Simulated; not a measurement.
The numbers below are computed, except where a source is named.
All-electron atom: V+ in [Ne] 3s2 3p5 3d4 4f1 (not the ground configuration).

Level of theory: non-relativistic Kohn-Sham, TPSS, spin-unpolarised, spherical densities, point nucleus; meta-GGA in the generalised Kohn-Sham scheme (a radial shooting solver on a logarithmic mesh with Libxc functionals).

Energy parts (eV):
part                      energy
total                 -25625.326
kinetic                25603.489
electron-nucleus      -60438.943
Hartree                10424.257
exchange-correlation   -1214.129

Orbitals (lengths in bohr, moments of r in powers of bohr; r(max) is where P^2 peaks; r(90%) holds 90 % of the orbital's charge):
| orbital | occ. | eigenvalue (eV) | r(90%) | <r^4> | r(max) | <r^2> |
|---|---|---|---|---|---|---|
| 1s | 2 | -5356.427 | 0.119 | 0.00009273 | 0.04410 | 0.006021 |
| 2s | 2 | -613.1520 | 0.481 | 0.02269 | 0.2575 | 0.1138 |
| 2p | 6 | -518.6825 | 0.451 | 0.01770 | 0.2087 | 0.09296 |
| 3s | 2 | -84.3223 | 1.43 | 1.764 | 0.8240 | 1.047 |
| 3p | 5 | -58.5620 | 1.56 | 2.514 | 0.8444 | 1.205 |
| 3d | 4 | -18.8582 | 2.18 | 10.51 | 0.8709 | 2.107 |
| 4f | 1 | -2.4606 | 12.5 | 10560 | 8.598 | 86.11 |

The highest occupied level is 4f at -2.461 eV. The electron density at the nucleus is 8182 e/bohr^3.

Run time: the run behind this took 0.14 s (wall time) on one thread (processor not recorded).
